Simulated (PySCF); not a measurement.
Spectra and structures to be paired. Computed, not measured: TDDFT CAM-B3LYP/def2-SVPD, vertical, gas phase, core orbitals frozen in the response in PySCF 2.14.0, density-fitted response routines. Geometries: PBE0-D3(BJ)/def2-SVP; one conformer of each isolated species. Triplets are in the Tamm–Dancoff approximation.

A. `C#C[C@H](C(=C)C)C(N)=S`
B. `C[C]1([AlH2])CCC1`
C. `C=C[CH2][AlH][CH2]C`
D. `[CH3][Al]1[CH2]CC[CH2]1`
E. `CSC/P=C(\C)F`

Lowest singlet levels (six at most, fewer where fewer were computed) with oscillator strengths:

1. 277 nm (f 0.001); 227 nm (f 0.000); 190 nm (f 0.000); 186 nm (f 0.001); 184 nm (f 0.007); 172 nm (f 0.092); T1 4.19 eV
2. 235 nm (f 0.130); 200 nm (f 0.023); 197 nm (f 0.014); 193 nm (f 0.130); 184 nm (f 0.004); 180 nm (f 0.004); T1 3.68 eV
3. 248 nm (f 0.000); 221 nm (f 0.001); 210 nm (f 0.020); 190 nm (f 0.126); 175 nm (f 0.005); 171 nm (f 0.002); T1 4.70 eV
4. 363 nm (f 0.001); 246 nm (f 0.177); 211 nm (f 0.067); 206 nm (f 0.068); 203 nm (f 0.046); 196 nm (f 0.028)
5. 291 nm (f 0.006); 248 nm (f 0.200); 241 nm (f 0.019); 227 nm (f 0.002); 205 nm (f 0.003); 202 nm (f 0.025); T1 2.49 eV

Question: Match each spectrum to its molecule.

Answer: 1 = B, 2 = C, 3 = D, 4 = A, 5 = E.
- A: S1 at 3.42 eV, HOMO→LUMO (94%); S1 has the pattern of n→π* at C=S; HOMO -7.54 and LUMO -0.19 eV.
- B: S1 at 4.48 eV, HOMO→LUMO (97%); Löwdin shares by element: HOMO carbon 50% or more, aluminium 18% (atoms not listed hold the other 32%); LUMO aluminium 55%, hydrogen 19% or more, carbon 5% or more (atoms not listed hold the other 20%); HOMO -8.34 and LUMO -0.47 eV; point group Cs, 2 of its 6 listed states under f = 0.0005.
- C: S1 at 5.27 eV, HOMO→LUMO (95%); Löwdin shares by element: HOMO carbon 70% or more, aluminium 13% (atoms not listed hold the other 16%); LUMO carbon 63% or more, aluminium 13% (atoms not listed hold the other 24%); HOMO -7.97 and LUMO 0.36 eV.
- D: S1 at 4.99 eV, HOMO→LUMO+1 (70%), HOMO→LUMO (28%); Löwdin shares by element: HOMO carbon 58% or more, aluminium 18% (atoms not listed hold the other 24%); LUMO aluminium 61%, carbon 12% or more, hydrogen 4% or more (atoms not listed hold the other 22%); HOMO -8.13 and LUMO 0.42 eV.
- E: S1 at 4.26 eV, HOMO→LUMO (87%); Löwdin shares by element: HOMO sulfur 59%, carbon 15% or more, phosphorus 12%; LUMO carbon 38% or more, phosphorus 34%, fluorine 7% (atoms not listed hold the other 21%); HOMO -7.76 and LUMO -0.52 eV.

Time and hardware: 5 timed runs behind this (TDDFT CAM-B3LYP/def2-SVPD; inputs of 15 to 18 atoms) took 2.2 to 8.3 min of wall time each (median 5.4 min), on one thread of Arm Neoverse N1 or Intel Xeon at 2.5 GHz (where recorded). Some hosts were shared with other jobs.
